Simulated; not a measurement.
Question: These are the eigenvalues of the occupied orbitals of an atom or ion with whole-number occupations (eV). Method: scalar-relativistic Kohn-Sham, PBE, spin-polarised, spherical densities, point nucleus; computed with a radial shooting solver on a logarithmic mesh with Libxc functionals.

| orbital | eigenvalue |
|---|---|
| 1s up | -154376.7 |
| 1s down | -154376.6 |
| 2s up | -30225.37 |
| 2s down | -30225.33 |
| 2p up | -23852.11 |
| 2p down | -23852.06 |
| 3s up | -7912.396 |
| 3s down | -7912.363 |
| 3p up | -6189.919 |
| 3p down | -6189.886 |
| 3d up | -4971.768 |
| 3d down | -4971.734 |
| 4s up | -2161.089 |
| 4s down | -2161.032 |
| 4p up | -1602.480 |
| 4p down | -1602.419 |
| 4d up | -1138.138 |
| 4d down | -1138.072 |
| 4f up | -677.7099 |
| 4f down | -677.6487 |
| 5s up | -524.8418 |
| 5s down | -524.7289 |
| 5p up | -344.4822 |
| 5p down | -344.3839 |
| 5d up | -183.2718 |
| 5d down | -183.1248 |
| 6s up | -96.3743 |
| 6s down | -95.6149 |
| 6p up | -54.2556 |
| 6p down | -53.1967 |
| 5f up | -36.9066 |
| 5f down | -36.4529 |
| 7s up | -22.8599 |
| 6f up | -6.6236 |

Which element is it, and in what charge state? The configuration may be excited. Open shells, if any, are filled with parallel spins first.

Answer: Z = 103, lawrencium, charge +2: Lr2+ in [Hg] 5f14 6p5 7s1 6f1. The list shows which subshells hold electrons but not how many an open one holds; the 1s level, -5673.2 hartree, gives Z - s = 106.5 by -(Z - s)^2/2, which with screening and relativity narrows Z to a few neighbours, and the depths of the outer levels then fix element, charge and occupations together.

Timing: the calculation behind this took 0.43 s of wall time on one thread (processor not recorded).
